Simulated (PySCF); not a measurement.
C₇H₄Br₂O: full NMR table

- Formula: C7H4Br2O
- SMILES: O=C(Br)c1cccc(Br)c1
- InChI: InChI=1S/C7H4Br2O/c8-6-3-1-2-5(4-6)7(9)10/h1-4H
- Point group of the computed structure: C1
- Degrees of unsaturation: 5
- Carbon signals: 7
- Proton signals: 4

Atom-mapped SMILES (the numbers label the heavy atoms): `[O:1]=[C:2]([Br:3])[c:4]1[cH:5][cH:6][cH:7][c:8]([Br:9])[cH:10]1`. Hydrogens are named by the atom that carries them.

PySCF 2.14.0 with density-fitted response routines calculation with coordinates at the PBE0-D3(BJ)/def2-SVP level and shielding tensors at PBE0/pcSseg-1 (GIAO); non-relativistic Hamiltonian, one conformer, isolated molecule.

References, each an isolated molecule treated in the same way: ¹H (σref 31.27) and ¹³C (σref 184.41) against TMS; ¹⁷O (σref 334.56) against H2O.

| carbon | δC, type | δH (multiplicity) | HMBC from (2–3 bonds) | span of the C tensor (ppm) |
| --- | --- | --- | --- | --- |
| C2 | 182.5, C | – | H(C5), H(C10) | 151 |
| C4 | 138.8, C | – | H(C5), H(C10), H(C6) | 181 |
| C5 | 139.3, CH | 8.51 (d) | H(C10), H(C7), H(C6) | 223 |
| C6 | 134.7, CH | 7.57 (m) | H(C5), H(C7) | 229 |
| C7 | 145.2, CH | 7.82 (d) | H(C5), H(C10), H(C6) | 216 |
| C8 | 144.0, C | – | H(C10), H(C7), H(C6) | 179 |
| C10 | 139.8, CH | 8.29 (s) | H(C5), H(C7) | 207 |

Other nuclei:
```
atoms  nucleus      environment  δ (ppm)  σ (ppm)
   O1      ¹⁷O  carbonyl oxygen    600.5   -266.0
```

Carbon types of the structure: 3 × C, 4 × CH, which accounts for all hydrogens. δC 182.5: carbonyl carbon. δC 145.2, 139.8, 139.3, 134.7: aromatic CH. δC 144.0: aromatic carbon bearing bromine. δC 138.8: substituted aromatic carbon. δH 8.51, 8.29, 7.82, 7.57: hydrogen on an aromatic CH.

Spin–orbit coupling is missing: it shields a carbon bonded to bromine, so the measured shift of such a carbon is lower than the computed one. Shifts are as computed. Against solution values, carbons near 30 ppm lie about +2 ppm off and those near 130 ppm about +5 ppm; carbons on Br a further +13 ppm (rms about the fit 1.9 ppm; single classes can miss by 10 ppm). Of 1328 compounds with measured shifts, 309 miss one by over three times the rms of a fit or turn the order of signals round; such compounds aren't used in these exercises. Signals without a measured value on file couldn't be tested in this way; 1H shifts scatter by 0.2 ppm about their fit, and single ones miss by 0.5 ppm. Unscaled 17O shifts of doubly bonded oxygen tend to come out too high, by tens of ppm or more. Experimental scales use liquid or dissolved standards, which lie at an offset from isolated H2O (liquid H2O: subtract about 36 ppm). Multiplicities follow the n + 1 count of equivalent neighbours, as no J values were calculated; m marks all less simple cases, F and P coupling included.

Run time: the PBE0/pcSseg-1 NMR shielding run behind this (14 atoms in its input) took 64 s (wall time) on one thread of Arm Neoverse V1, with a peak memory of 1.1 GiB. The host was shared with other jobs, which can slow a run.
